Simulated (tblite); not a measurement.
C₅H₈F₃OP.
Z-matrix (Å and degrees, GFN2-xTB geometry), rows numbered from 1:
```
O 
P   1  1.4667
C   2  1.8441  1  115.58
C   3  1.5211  2  108.77  1    46.54
C   4  1.5119  3  109.97  2    66.62
F   5  1.3453  4  112.19  3    58.58
F   5  1.3380  4  112.58  3   178.51
F   5  1.3409  4  112.22  3   -60.72
C   2  1.8076  1  123.82  3  -141.77
C   9  1.5652  2   64.10  1  -111.07
H   3  1.0893  2  110.64  1   169.93
H   3  1.0928  2  106.57  1   -71.37
H   4  1.0920  3  111.98  2  -173.15
H   4  1.0935  3  109.75  2   -51.23
H   9  1.0815  2  117.29 10   106.70
H   9  1.0799  2  122.28 10  -105.37
H  10  1.0793  2  121.64  9   106.29
H  10  1.0809  2  116.83  9  -107.64
```

Method: GFN2-xTB as coded in tblite; computed harmonic values from a numerical Hessian at the method's own geometry, unscaled. Against measured fundamentals such values can be off by several per cent, at times by over 20. One conformer, not necessarily the lowest.

Harmonic wavenumbers (cm⁻¹): 27.8, 80.2, 107.2, 146.3, 165.4, 218.4, 245.1, 293.7, 326.2, 345.5, 422.4, 476.5, 505.9, 572.8, 629.0, 672.0, 719.0, 743.1, 765.2, 774.7, 842.7, 877.3, 911.2, 1011.6, 1014.3, 1038.6, 1046.8, 1056.0, 1078.7, 1124.4, 1133.1, 1174.3, 1193.7, 1248.4, 1284.0, 1321.4, 1380.8, 1401.9, 1414.9, 1429.2, 2957.0, 2979.6, 2990.7, 2999.2, 3058.4, 3064.2, 3074.6, 3090.7.

A = 2211, B = 752.9, C = 722.1 MHz; mass 172.026 u (most abundant isotopes); point group C1, symmetry number 1.

Q: What is the zero-point energy?

A: ½Σν̃ = 27717 cm⁻¹ = 331.57 kJ/mol.

Q: Give the ideal-gas entropy at 298.15 K and 1 bar in the rigid-rotor, harmonic-oscillator model (classical rotation).

A: Translation 173.06, rotation 125.40, vibration 133.23: S = 431.7 J/(mol K).

Q: And Cp and H(298.15 K) − H(0)?

A: Cp = 173.21 J/(mol K), of which vibrations give 139.95 (their classical limit is 48 R = 399.1); H(298.15 K) − H(0) = 30.75 kJ/mol without the zero-point energy, 20.83 from vibrations.

Q: Blend soft modes into free rotors: weight 1/[1 + (100 cm⁻¹/ν̃)⁴] for the oscillator and the rest for a rotor with moment μB/(μ + B), μ = h/(8π²ν), B = 10⁻⁴⁴ kg m². What vibrational entropy results?

A: 122.02 J/(mol K) in place of 133.23, which changes −T·S at 298.15 K by +3.34 kJ/mol.

Q: What must be added to the electronic energy to get the Gibbs energy at 298.15 K and 1 bar?

A: ZPE + [H(298.15 K) − H(0)] − T·S = 331.57 + 30.75 − 128.71 = 233.61 kJ/mol.

Q: How do the functions run with temperature in this model?

A: 
```json
{"T (K)": "100", "S (J/(mol K))": "301.9", "Cp (J/(mol K))": "81.2", "H − H(0) (kJ/mol)": "5.59", "G − H(0) (kJ/mol)": "-24.60", "ln q(vib)": "2.07"}
{"T (K)": "200", "S (J/(mol K))": "372.3", "Cp (J/(mol K))": "127.1", "H − H(0) (kJ/mol)": "16.01", "G − H(0) (kJ/mol)": "-58.46", "ln q(vib)": "4.86"}
{"T (K)": "300", "S (J/(mol K))": "432.8", "Cp (J/(mol K))": "174.1", "H − H(0) (kJ/mol)": "31.07", "G − H(0) (kJ/mol)": "-98.76", "ln q(vib)": "7.67"}
{"T (K)": "500", "S (J/(mol K))": "541.0", "Cp (J/(mol K))": "250.9", "H − H(0) (kJ/mol)": "74.11", "G − H(0) (kJ/mol)": "-196.39", "ln q(vib)": "13.28"}
{"T (K)": "800", "S (J/(mol K))": "674.8", "Cp (J/(mol K))": "316.2", "H − H(0) (kJ/mol)": "160.26", "G − H(0) (kJ/mol)": "-379.57", "ln q(vib)": "21.22"}
{"T (K)": "1000", "S (J/(mol K))": "748.3", "Cp (J/(mol K))": "342.6", "H − H(0) (kJ/mol)": "226.30", "G − H(0) (kJ/mol)": "-522.05", "ln q(vib)": "26.05"}
```

q(vib) and H(0) count from the zero-point level.

Hindered rotation and anharmonicity are outside this model. Other conformers, if any are populated, would add a mixing term that is left out. The structure is chiral; the term R ln 2 for an equal mix with its mirror image is left out.
